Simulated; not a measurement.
Relaxation of Ge3H7 (intended: SMILES [GeH3][GeH][GeH3]; torsions set: Ge1-Ge2-Ge3-H8 = 90 deg, H4-Ge1-Ge2-Ge3 = 60 deg). Method: PBE0/def2-TZVP, unrestricted.

Input:
```yaml
crystal:
  periodic: [false, false, false]
  atoms:
    - { symbol: Ge, position_ang: [1.8135, 0.8649, 0.1028] }
    - { symbol: Ge, position_ang: [-0.1618, 0.3626, -1.2663] }
    - { symbol: Ge, position_ang: [-1.9144, -0.6143, 0.1554] }
    - { symbol: H, position_ang: [2.4595, -0.3073, 0.8116] }
    - { symbol: H, position_ang: [1.5638, 1.8607, 1.2134] }
    - { symbol: H, position_ang: [2.9575, 1.4886, -0.6571] }
    - { symbol: H, position_ang: [0.3587, -0.9798, -1.9268] }
    - { symbol: H, position_ang: [-2.8838, 0.3497, 0.7962] }
    - { symbol: H, position_ang: [-1.3914, -1.4131, 1.3307] }
    - { symbol: H, position_ang: [-2.8015, -1.6118, -0.5597] }
basis:
  gaussian: { orbitals: def2-TZVP }
hamiltonian:
  xc: pbe0
magnetization:
  spin_polarized: true
  initial_magnetization: 1
relax:
  f_tol: 0.004
  max_steps: 150
  escape_saddle: false
```

Output:

```
[...]
relax step  11: F+E_penalty+E_count = -169646.59237780 eV  Δ(F+E_penalty+E_count) = -1.139e-3 eV  max|allowed force component| = 3.674e-2 eV/Å  Δτ_max = 0.1086 Å  (31 SCF iters, accepted)
these checks for a lower state are left out or cut short: starts, cluster_reference, orbital_swaps, neighbouring_geometries, increment
integrals: 0.22 GiB planned
1402 factors; integrals over basis functions are off by at most 2.5e-4 eV
mean field: 2.36 GiB planned
mean field -169646.59246408 eV, -6234.3972824647 hartree, gradient 2.1e-5 eV, S^2 0.753818; 0 other end points of the search recorded, 0 dependent functions left out
the calculation of the forces begins
reference -169646.59250140 eV, -6234.3972838359 hartree; 52, 51 occupied and 134, 135 virtual orbitals, 1402 factors
relax step  12: F+E_penalty+E_count = -169646.59246408 eV  Δ(F+E_penalty+E_count) = -8.628e-5 eV  max|allowed force component| = 6.613e-2 eV/Å  Δτ_max = 0.0936 Å  (31 SCF iters, accepted)
these checks for a lower state are left out or cut short: starts, cluster_reference, orbital_swaps, neighbouring_geometries, increment
integrals: 0.22 GiB planned
1402 factors; integrals over basis functions are off by at most 2.5e-4 eV
mean field: 2.35 GiB planned
mean field evaluation 96: about -169646.5929 eV, gradient 5.6e-4 eV
mean field -169646.59294865 eV, -6234.3973002723 hartree, gradient 1.3e-5 eV, S^2 0.753833; 0 other end points of the search recorded, 0 dependent functions left out
the calculation of the forces begins
reference -169646.59298596 eV, -6234.3973016434 hartree; 52, 51 occupied and 134, 135 virtual orbitals, 1402 factors
relax step  13: F+E_penalty+E_count = -169646.59294865 eV  Δ(F+E_penalty+E_count) = -4.846e-4 eV  max|allowed force component| = 3.045e-2 eV/Å  Δτ_max = 0.0130 Å  (27 SCF iters, accepted)
these checks for a lower state are left out or cut short: starts, cluster_reference, orbital_swaps, neighbouring_geometries, increment
integrals: 0.22 GiB planned
1402 factors; integrals over basis functions are off by at most 2.5e-4 eV
mean field: 2.36 GiB planned
mean field -169646.59335730 eV, -6234.3973152898 hartree, gradient 8.0e-6 eV, S^2 0.753799; 0 other end points of the search recorded, 0 dependent functions left out
the calculation of the forces begins
reference -169646.59339459 eV, -6234.3973166602 hartree; 52, 51 occupied and 134, 135 virtual orbitals, 1402 factors
relax step  14: F+E_penalty+E_count = -169646.59335730 eV  Δ(F+E_penalty+E_count) = -4.086e-4 eV  max|allowed force component| = 7.488e-3 eV/Å  Δτ_max = 0.0161 Å  (28 SCF iters, accepted)
these checks for a lower state are left out or cut short: starts, cluster_reference, orbital_swaps, neighbouring_geometries, increment
integrals: 0.22 GiB planned
1402 factors; integrals over basis functions are off by at most 2.5e-4 eV
mean field: 2.35 GiB planned
mean field -169646.59342061 eV, -6234.3973176164 hartree, gradient 1.1e-5 eV, S^2 0.753809; 0 other end points of the search recorded, 0 dependent functions left out
the calculation of the forces begins
reference -169646.59345790 eV, -6234.3973189867 hartree; 52, 51 occupied and 134, 135 virtual orbitals, 1402 factors
relax step  15: F+E_penalty+E_count = -169646.59342061 eV  Δ(F+E_penalty+E_count) = -6.331e-5 eV  max|allowed force component| = 2.969e-3 eV/Å  Δτ_max = 0.0105 Å  (26 SCF iters, accepted)
these checks for a lower state are left out or cut short: starts, cluster_reference, orbital_swaps, neighbouring_geometries, increment
integrals: 0.22 GiB planned
1402 factors; integrals over basis functions are off by at most 2.5e-4 eV
mean field: 2.35 GiB planned
mean field -169646.59350712 eV, -6234.3973207957 hartree, gradient 1.6e-5 eV, S^2 0.753815; 0 other end points of the search recorded, 0 dependent functions left out
the calculation of the forces begins
reference -169646.59354443 eV, -6234.3973221665 hartree; 52, 51 occupied and 134, 135 virtual orbitals, 1402 factors
relax step  16: F+E_penalty+E_count = -169646.59350712 eV  Δ(F+E_penalty+E_count) = -8.651e-5 eV  max|allowed force component| = 9.751e-3 eV/Å  Δτ_max = 0.0368 Å  (31 SCF iters, accepted)
these checks for a lower state are left out or cut short: starts, cluster_reference, orbital_swaps, neighbouring_geometries, increment
integrals: 0.22 GiB planned
1402 factors; integrals over basis functions are off by at most 2.5e-4 eV
mean field: 2.35 GiB planned
mean field -169646.59354095 eV, -6234.3973220388 hartree, gradient 1.4e-5 eV, S^2 0.753815; 0 other end points of the search recorded, 0 dependent functions left out
the calculation of the forces begins
reference -169646.59357825 eV, -6234.3973234095 hartree; 52, 51 occupied and 134, 135 virtual orbitals, 1402 factors
relax step  17: F+E_penalty+E_count = -169646.59354095 eV  Δ(F+E_penalty+E_count) = -3.383e-5 eV  max|allowed force component| = 9.400e-3 eV/Å  Δτ_max = 0.0135 Å  (26 SCF iters, accepted)
these checks for a lower state are left out or cut short: starts, cluster_reference, orbital_swaps, neighbouring_geometries, increment
integrals: 0.22 GiB planned
1402 factors; integrals over basis functions are off by at most 2.5e-4 eV
mean field: 2.36 GiB planned
mean field evaluation 128: about -169646.5936 eV, gradient 6.9e-4 eV
mean field -169646.59356234 eV, -6234.3973228247 hartree, gradient 2.5e-5 eV, S^2 0.753810; 0 other end points of the search recorded, 0 dependent functions left out
the calculation of the forces begins
reference -169646.59359963 eV, -6234.3973241952 hartree; 52, 51 occupied and 134, 135 virtual orbitals, 1402 factors
relax step  18: F+E_penalty+E_count = -169646.59356234 eV  Δ(F+E_penalty+E_count) = -2.138e-5 eV  max|allowed force component| = 5.224e-3 eV/Å  Δτ_max = 0.0107 Å  (25 SCF iters, accepted)
these checks for a lower state are left out or cut short: starts, cluster_reference, orbital_swaps, neighbouring_geometries, increment
integrals: 0.22 GiB planned
1402 factors; integrals over basis functions are off by at most 2.5e-4 eV
mean field: 2.36 GiB planned
mean field -169646.59356978 eV, -6234.3973230983 hartree, gradient 1.1e-5 eV, S^2 0.753807; 0 other end points of the search recorded, 0 dependent functions left out
the calculation of the forces begins
reference -169646.59360708 eV, -6234.3973244689 hartree; 52, 51 occupied and 134, 135 virtual orbitals, 1402 factors
relax step  19: F+E_penalty+E_count = -169646.59356978 eV  Δ(F+E_penalty+E_count) = -7.447e-6 eV  max|allowed force component| = 2.258e-3 eV/Å  Δτ_max = 0.0068 Å  (26 SCF iters, accepted)
these checks for a lower state are left out or cut short: starts, cluster_reference, orbital_swaps, neighbouring_geometries, increment
integrals: 0.22 GiB planned
1402 factors; integrals over basis functions are off by at most 2.5e-4 eV
mean field: 2.36 GiB planned
mean field -169646.59357353 eV, -6234.3973232360 hartree, gradient 2.4e-5 eV, S^2 0.753806; 0 other end points of the search recorded, 0 dependent functions left out
the calculation of the forces begins
reference -169646.59361082 eV, -6234.3973246065 hartree; 52, 51 occupied and 134, 135 virtual orbitals, 1402 factors
relax step  20: F+E_penalty+E_count = -169646.59357353 eV  Δ(F+E_penalty+E_count) = -3.746e-6 eV  max|allowed force component| = 1.911e-3 eV/Å  Δτ_max = 0.0056 Å  (24 SCF iters, accepted)
integrals: 0.22 GiB planned
1402 factors; integrals over basis functions are off by at most 2.5e-4 eV
mean field: 2.36 GiB planned
mean field evaluation 160: about -169646.5936 eV, gradient 5.7e-5 eV
mean field -169646.59357353 eV, -6234.3973232360 hartree, gradient 2.4e-5 eV, S^2 0.753806; 1 other end points of the search recorded, 0 dependent functions left out
the calculation of the forces begins
reference -169646.59361082 eV, -6234.3973246065 hartree; 52, 51 occupied and 134, 135 virtual orbitals, 1402 factors
Total energy: -169646.59361082 eV, -6234.3973246065 hartree
Atom 0 at     1.833942     0.948641     0.148253 Å, force     0.000596    -0.000311    -0.001597 eV/Å
Atom 1 at    -0.015870    -0.009479    -1.091545 Å, force     0.000135    -0.001357     0.000886 eV/Å
Atom 2 at    -1.929352    -0.717728     0.217559 Å, force    -0.000350    -0.000767    -0.001312 eV/Å
Atom 3 at     2.522312    -0.097821     1.046033 Å, force     0.000206    -0.000633     0.000622 eV/Å
Atom 4 at     1.310356     2.088293     1.036801 Å, force    -0.000608     0.000466     0.000059 eV/Å
Atom 5 at     2.876378     1.516284    -0.828735 Å, force     0.001119     0.000388    -0.000210 eV/Å
Atom 6 at     0.465573    -1.136718    -2.036022 Å, force    -0.000293     0.001911     0.000863 eV/Å
Atom 7 at    -2.393531     0.448166     1.105030 Å, force    -0.000429     0.001016     0.000613 eV/Å
Atom 8 at    -1.589728    -1.918612     1.121746 Å, force     0.000470    -0.000204     0.000297 eV/Å
Atom 9 at    -3.079979    -1.120826    -0.718920 Å, force    -0.000846    -0.000508    -0.000223 eV/Å
Dipole moment:    -0.000123     0.001080     0.011703 e Å
```

Vibrations at the relaxed geometry, end of the output:

```
Atom 1 at    -0.015870    -0.009479    -1.091545 Å, force     0.000238    -0.001589     0.000955 eV/Å
Atom 2 at    -1.929352    -0.717728     0.217559 Å, force    -0.000565    -0.000747    -0.001428 eV/Å
Atom 3 at     2.522312    -0.097821     1.046032 Å, force     0.000267    -0.000649     0.000596 eV/Å
Atom 4 at     1.310356     2.088293     1.036801 Å, force    -0.000759     0.000426     0.000122 eV/Å
Atom 5 at     2.876378     1.516284    -0.828735 Å, force     0.001065     0.000351    -0.000156 eV/Å
Atom 6 at     0.465573    -1.136718    -2.036022 Å, force    -0.000302     0.001937     0.000827 eV/Å
Atom 7 at    -2.393531     0.448165     1.105030 Å, force    -0.000319     0.001106     0.000677 eV/Å
Atom 8 at    -1.589728    -1.918612     1.121746 Å, force     0.000443    -0.000260     0.000290 eV/Å
Atom 9 at    -3.079979    -1.120826    -0.718920 Å, force    -0.000785    -0.000469    -0.000173 eV/Å
Dipole moment:    -0.000122     0.001078     0.011700 e Å
Vibrations: 59.04 59.07 60.01 224.66 291.98 316.17 409.84 433.39 489.16 511.48 645.35 780.56 808.66 874.53 876.19 877.86 880.15 2091.23 2122.61 2126.71 2148.53 2150.92 2156.07 2158.85 cm⁻¹, zero-point energy 1.460101 eV
```

Outcome: the intended bonds are there; minimum. <S²> = 0.75. Bonds are judged by distance (1.2 times the sum of covalent radii, 1.32 for bridging hydrogen, 1.5 where pieces are held stiffly; atoms across a flat four-ring of two O, N, S or halogen bridges, and doubly bridged s-block atoms, are not joined).
